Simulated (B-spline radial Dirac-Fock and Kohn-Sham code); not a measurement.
What relativity does to the binding energies of U³⁶⁺

System: uranium as U³⁶⁺ in the configuration [Kr] 4d10 4f10.

Both columns are ΔSCF binding energies of the configuration average from a B-spline atomic structure program: non-relativistic Hartree-Fock with a point nucleus, and Dirac-Fock with a finite nucleus and the Coulomb interaction alone, averaged over the two j levels with weights 2j+1.

```
shell  Hartree-Fock (eV)  Dirac-Fock (eV)  shift (eV)  shift (%)
   1s           102318.4         117632.5   +15314.07     +14.97
   2s            18912.5          23153.8    +4241.26     +22.43
   2p            18314.4          19789.2    +1474.86      +8.05
   3s             5725.4           6836.9    +1111.49     +19.41
   3p             5435.3           5873.9     +438.63      +8.07
   3d             4901.1           4891.4       -9.77      -0.20
   4s             2297.2           2629.9     +332.61     +14.48
   4p             2161.1           2296.3     +135.19      +6.26
   4d             1910.5           1917.9       +7.39      +0.39
   4f             1578.8           1556.7      -22.09      -1.40
```

Relativity binds 1s, 2s, 2p, 3s, 3p, 4s, 4p, 4d more strongly, among those listed most of all 2s in relative terms, and 3d, 4f more weakly, because the contracted s and p shells screen the nucleus better.

Values without a named source are computed, but for edge energies of neutral atoms, which are taken from tables.
